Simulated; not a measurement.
`[BH2][AlH][CH2][SiH3]` + `OBS` → `OBS[SiH3]` + `[BH2][AlH][CH3]`  (ligand exchange at the Si–C bond)

Gas-phase electronic energies from the program, PBE0-D4/def2-TZVP geometries. CCSD(T)/CBS is the MP2 limit (def2-TZVPP, def2-QZVPP) plus CCSD(T) − MP2 in def2-TZVPP, frozen cores. DFT in def2-TZVPP. B3LYP here is the variant with VWN-RPA as its local correlation; programs differ in this. One conformer a species, not always the lowest.

```json
{"level": "B97M-V", "ΔE (kJ/mol)": "-41.9", "difference from CCSD(T)/CBS": "-2.8"}
{"level": "PBE0-D4", "ΔE (kJ/mol)": "-41.3", "difference from CCSD(T)/CBS": "-2.2"}
{"level": "B3LYP-D4", "ΔE (kJ/mol)": "-41.2", "difference from CCSD(T)/CBS": "-2.1"}
{"level": "r2SCANh-D4", "ΔE (kJ/mol)": "-41.1", "difference from CCSD(T)/CBS": "-2.0"}
{"level": "r2SCAN0-D4", "ΔE (kJ/mol)": "-40.5", "difference from CCSD(T)/CBS": "-1.4"}
{"level": "BHLYP-D4", "ΔE (kJ/mol)": "-39.6", "difference from CCSD(T)/CBS": "-0.5"}
{"level": "BLYP", "ΔE (kJ/mol)": "-41.6", "difference from CCSD(T)/CBS": "-2.5"}
{"level": "r2SCAN", "ΔE (kJ/mol)": "-41.6", "difference from CCSD(T)/CBS": "-2.5"}
{"level": "B3LYP", "ΔE (kJ/mol)": "-40.4", "difference from CCSD(T)/CBS": "-1.3"}
{"level": "r2SCAN0", "ΔE (kJ/mol)": "-40.6", "difference from CCSD(T)/CBS": "-1.5"}
{"level": "CAM-B3LYP", "ΔE (kJ/mol)": "-37.9", "difference from CCSD(T)/CBS": "1.2"}
{"level": "CCSD(T)/def2-SVP", "ΔE (kJ/mol)": "-30.2", "difference from CCSD(T)/CBS": "8.9"}
{"level": "HF/def2-TZVPP", "ΔE (kJ/mol)": "-35.5", "difference from CCSD(T)/CBS": "3.6"}
{"level": "CCSD/def2-TZVPP", "ΔE (kJ/mol)": "-34.7", "difference from CCSD(T)/CBS": "4.4"}
{"level": "MP2/def2-QZVPP", "ΔE (kJ/mol)": "-40.6", "difference from CCSD(T)/CBS": "-1.5"}
{"level": "SCS-MP2/def2-QZVPP", "ΔE (kJ/mol)": "-38.6", "difference from CCSD(T)/CBS": "0.5"}
{"level": "CCSD(T)/CBS", "ΔE (kJ/mol)": "-39.1", "difference from CCSD(T)/CBS": "0"}
```

Largest T1 diagnostic among the species: 0.014.

At CCSD(T), def2-SVP lies +8.9 kJ/mol from the extrapolated value and def2-TZVPP +3.0 kJ/mol. Leaving LDA and LC-ωPBE aside and taking each functional with its dispersion term where it has one, the values, not all of them listed here, spread over 5.5 kJ/mol, from PBE-D4 to ωB97X-V.

CCSD(T)/CBS has its own doubt, a few kJ/mol and more with outer-core shells, so smaller differences from it don't rank the levels.

Wall times of runs on species here (6 to 12 atoms): CCSD(T)/def2-SVP single point (4 runs), 0.5 to 3.8 s each; LC-wPBE/def2-TZVPP single point (3 runs), 2.4 to 4 s each; B3LYP-D4/def2-TZVPP single point (4 runs), 1.1 to 7.5 s each; wB97X-V/def2-TZVPP single point (4 runs), 2.2 to 12 s each; PBE0-D4/def2-TZVP relaxation (4 runs), 6 to 30 s each; PBE0-D4/def2-TZVP vibrational analysis (4 runs), 20 s to 3.5 min each. They ran on 2 threads of Arm Neoverse V1 or Arm Neoverse V2 (where recorded). Some hosts were shared with other jobs. The program was a development build.
